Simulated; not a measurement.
def2 core potentials replace the inner electrons of Bi.

B3LYP has the VWN-RPA correlation part, as in Gaussian. 

Z-matrix (Å, degrees):
```
Bi
Si 1 2.7417
Si 2 2.3447 1 103.32
H 3 1.5136 2 110.52 1 -180.00
Si 2 2.3459 3 115.67 4 69.53
H 5 1.5133 2 110.46 3 -69.63
Si 2 2.3459 3 115.67 4 -69.53
H 7 1.5133 2 110.47 3 69.63
Si 3 2.3637 4 107.23 2 -124.88
H 9 1.5041 3 112.05 4 56.03
H 9 1.5121 10 107.44 3 115.34
Si 9 2.3637 10 112.05 11 115.34
H 12 1.5136 9 107.23 10 -56.03
Si 12 2.3448 13 110.52 9 -124.87
Si 14 2.3459 12 115.67 13 -69.52
H 15 1.5133 14 110.46 12 69.63
Si 14 2.3459 12 115.67 13 69.53
H 17 1.5133 14 110.47 12 -69.63
Si 3 2.3637 4 107.22 9 -110.21
H 19 1.5041 3 112.05 4 -55.96
H 19 1.5121 20 107.45 3 -115.32
Si 12 2.3637 13 107.22 9 110.21
H 22 1.5041 12 112.05 13 55.96
H 22 1.5121 23 107.45 12 115.32
Si 22 2.3637 23 112.06 24 115.33
H 25 1.5136 22 107.23 23 -55.96
Si 25 2.3447 26 110.53 22 -124.90
Si 27 2.3459 25 115.67 26 69.53
H 28 1.5133 27 110.46 25 -69.62
Si 27 2.3459 25 115.67 26 -69.52
H 30 1.5133 27 110.46 25 69.62
Si 30 2.3638 31 107.28 27 124.92
H 32 1.5041 30 112.08 31 -56.09
H 32 1.5120 33 107.46 20 179.99
Si 28 2.3638 29 107.28 27 -124.93
H 35 1.5041 28 112.08 29 56.09
H 35 1.5120 36 107.46 23 179.97
Si 7 2.3639 8 107.28 2 124.96
H 38 1.5041 7 112.10 8 -56.00
H 38 1.5120 39 107.46 10 179.98
Si 28 2.3647 29 107.03 35 -110.02
H 41 1.5041 28 112.01 29 -55.61
H 41 1.5122 42 107.38 28 -114.92
Si 30 2.3647 31 107.03 32 110.02
H 44 1.5041 30 112.01 31 55.61
H 44 1.5122 45 107.38 42 179.79
Si 5 2.3648 6 107.03 32 -110.04
H 47 1.5041 5 112.01 6 -55.65
H 47 1.5122 48 107.38 5 -114.95
Si 15 2.3648 16 107.03 35 110.04
H 50 1.5041 15 112.01 16 55.64
H 50 1.5122 51 107.38 15 114.95
Si 44 2.3648 45 112.07 42 -65.22
H 53 1.5136 44 106.92 45 -56.82
Si 53 2.3440 54 110.87 44 -125.18
Si 55 2.3440 53 116.26 54 71.24
H 56 1.5136 55 110.87 53 -71.24
Si 55 2.3440 56 116.25 57 71.25
H 58 1.5136 55 110.87 56 -71.24
Si 17 2.3648 18 107.03 38 -109.99
H 60 1.5041 17 112.03 18 -55.62
H 60 1.5122 61 107.38 51 -179.80
Si 7 2.3648 8 107.03 38 109.99
H 63 1.5041 7 112.03 8 55.62
H 63 1.5122 64 107.38 48 179.77
```
Charge 0, spin multiplicity 2.

**Question.** Give the highest occupied spin orbital, dipole moment and total energy at the level B3LYP-D3(BJ)/def2-SVP // PBE-D3(BJ)/def2-SVP.

**Answer.** 
The highest occupied spin orbital is -3.93 eV and the dipole moment is 0.09 D. The total energy is -8340.7313 Ha.
